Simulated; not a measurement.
All-electron atom: Fm4+ in [Rn] 5f10 (the NIST ground configuration).

Calculated with a radial shooting solver on a logarithmic mesh with Libxc functionals: scalar-relativistic Kohn-Sham, PBEsol, spin-polarised, spherical densities, finite nucleus; open shells are filled with parallel spins first (spin-orbit coupling, left out, can overturn this in heavy ions); Fermi nuclear charge, rms radius 5.89 fm (estimated from 0.836 A^(1/3) + 0.57 fm).

Energy parts (eV):
total: -943732.19
kinetic: 1152914.35
electron-nucleus: -2424516.14
Hartree: 342586.12
exchange-correlation: -14716.52

Orbitals (lengths in bohr, moments of r in powers of bohr; r(max) is where P^2 peaks):
orbital  occ.  eigenvalue (eV)    r(max)       <r^4>
1s up       1        -142563.6  0.006922   1.240e-07
1s down     1        -142563.6  0.006922   1.240e-07
2s up       1        -27588.97   0.04226  0.00001625
2s down     1        -27588.94   0.04226  0.00001625
2p up       3        -22192.20   0.03708  0.00001625
2p down     3        -22192.17   0.03708  0.00001625
3s up       1        -7182.871    0.1204   0.0005714
3s down     1        -7182.255    0.1204   0.0005713
3p up       3        -5712.826    0.1253   0.0007312
3p down     3        -5712.171    0.1253   0.0007312
3d up       5        -4596.288    0.1029   0.0005721
3d down     5        -4595.763    0.1029   0.0005720
4s up       1        -1950.379    0.2670     0.01107
4s down     1        -1949.966    0.2670     0.01107
4p up       3        -1471.735    0.2895     0.01612
4p down     3        -1471.378    0.2895     0.01611
4d up       5        -1046.509    0.2920     0.01979
4d down     5        -1046.108    0.2920     0.01977
4f up       7        -616.4739    0.2495     0.02008
4f down     7        -615.8666    0.2496     0.02004
5s up       1        -486.0190    0.5430      0.1796
5s down     1        -484.1740    0.5426      0.1787
5p up       3        -332.2981    0.6083      0.3046
5p down     3        -329.9958    0.6076      0.3031
5d up       5        -186.3900    0.6776      0.5767
5d down     5        -183.7786    0.6765      0.5762
5f up       7         -52.7140    0.8138       2.835
5f down     3         -50.2053    0.8133       3.039
6s up       1        -106.2191     1.127       3.892
6s down     1        -104.0583     1.130       3.992
6p up       3         -68.3546     1.353       9.104
6p down     3         -66.8337     1.361       9.472

The highest occupied level is 5f down at -50.205 eV. The electron density at the nucleus is 1.366e+07 e/bohr^3 (large components only). For comparison, the ionisation energy in NIST's Atomic Spectra Database is 55 eV (theoretical). In exact Kohn-Sham theory the highest level is minus the ionisation energy, but local and semilocal functionals leave it too shallow, through self-interaction and a potential that decays too fast; potentials with the right tail come closer. Spin moment in Bohr magnetons: 4. The spin density at the nucleus is -14.38 e/bohr^3 (1s 0.03, 2s -3.68, 3s -21.25, 4s 18.22, 5s -68.23, 6s 60.54).

The run behind this took 0.34 s of wall time on one thread (processor not recorded).
